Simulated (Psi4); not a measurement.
C2H6ClGa, singlet, dimethylgallium chloride, at the GFN2-xTB geometry of its triplet state, not relaxed for the singlet (such geometries of metal compounds can be far from the true shape).

The Psi4 input:
```
memory 2 GB

molecule mol {
0 1
Ga   -0.230125    0.221604    0.519119
C    -1.816142   -0.921645   -0.716983
H    -1.337382   -1.166959   -1.655674
H    -2.695171   -0.301226   -0.824580
H    -1.981238   -1.791455   -0.091607
C    -0.394867    1.732055   -1.225072
H    -0.124815    1.189436   -2.121075
H     0.351984    2.462602   -0.936693
H    -1.398810    2.133379   -1.243872
Cl    1.622667   -0.838704    0.143126
}

set {
  basis def2-sv(p)
  reference rks
}

energy('tpss')
print_variables()
```

Q: Estimate the dipole moment that TPSS/def2-SV(P) run with Psi4 1.11 returns for this input.

A: 2.34 D

Q: Give the number of basis functions at the level TPSS/def2-SV(P).

A: 90

Q: What is the computed total energy (TPSS/def2-SV(P))?

A: -2464.4157 Eh

Q: Give the nuclear repulsion energy at the level TPSS/def2-SV(P).

A: 326.0291 Eh

Q: Roughly what does it cost on one core?

A: very roughly 21 core-seconds.
